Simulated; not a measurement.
A nudged elastic band was laid between two geometries of AlH5O2Si (9 atoms, charge 0, multiplicity 1).

All numbers below come from RKS PBE0-D4/def2-SVP.

* movable images: 7
* climbing image: yes
* spring: 5.0 eV/Å²
* optimiser: quadratic models (default)
* start path: through a guess of the saddle point
* force threshold: 0.05 eV/Å
* iteration limit: 60
* end points: relaxed

Initial state:

```xyz
9
Properties=species:S:1:pos:R:3
Al 0.332 -0.406 0.560
H 0.669 -0.258 2.091
O 1.475 -0.133 -0.665
H 2.389 0.122 -0.534
O -1.227 -0.856 0.084
Si -2.593 -1.252 -0.745
H -3.318 -2.349 -0.036
H -3.498 -0.066 -0.841
H -2.267 -1.715 -2.129
```

Final state:

```xyz
9
Properties=species:S:1:pos:R:3
Al -0.377 0.966 0.611
H 1.993 -0.542 0.995
O 1.386 -0.255 0.300
H 0.852 -1.020 0.016
O -1.065 -0.482 -0.166
Si -2.390 -1.212 -0.831
H -2.732 -2.459 -0.076
H -3.586 -0.312 -0.811
H -2.120 -1.596 -2.252
```

Problem. What changes between the two ends?

Solution. Bonds broken: Al1–H2. Bonds formed: H2–O3.

Problem. What energy profile does the band end with?

Solution. The forces met the threshold. The highest image is number 4 of 0 to 8, 67.1 kcal/mol above the first end and 33.7 kcal/mol above the last; the last end lies 33.3 kcal/mol above the first. Neighbouring images differ by up to 1.7 eV, so the band resolves the path poorly. A vibrational analysis at the climbing image gives one clearly imaginary mode, 1454i cm⁻¹: a first-order saddle point. The orbitals stay closed-shell, which can raise the energy where a bond breaks towards radicals; this wasn't checked here.

```tsv
image	path coordinate (Å)	energy (kcal/mol)	Al1–H2 (Å)	H2–O3 (Å)
0	0.00	0.0	1.57	2.87
1	0.73	0.0	1.57	2.87
2	1.47	1.5	1.57	2.77
3	2.20	27.1	1.57	2.10
4	2.93	67.1	1.72	1.35
5	3.61	39.5	2.31	0.98
6	4.29	35.2	2.70	0.97
7	4.97	33.8	2.81	0.97
8	5.65	33.3	2.84	0.97
```

Problem. What is the geometry of the highest image?

Solution. 
```xyz
9
Properties=species:S:1:pos:R:3:forces:R:3
Al -0.079 0.026 0.786 0.00 0.00 0.00
H 1.507 0.291 1.394 0.00 0.00 -0.01
O 1.609 -0.077 0.101 -0.01 -0.01 0.01
H 2.271 -0.644 -0.333 0.00 0.00 0.00
O -1.328 -0.698 -0.123 -0.01 0.01 0.01
Si -2.682 -1.306 -0.839 0.00 0.00 0.00
H -2.970 -2.681 -0.324 0.00 0.00 0.00
H -3.867 -0.438 -0.555 0.00 0.00 0.00
H -2.499 -1.386 -2.321 0.00 0.00 0.00
```

Run time: 3.9 min on 2 threads of Arm Neoverse V2 (shared host), peak memory 0.17 GiB.
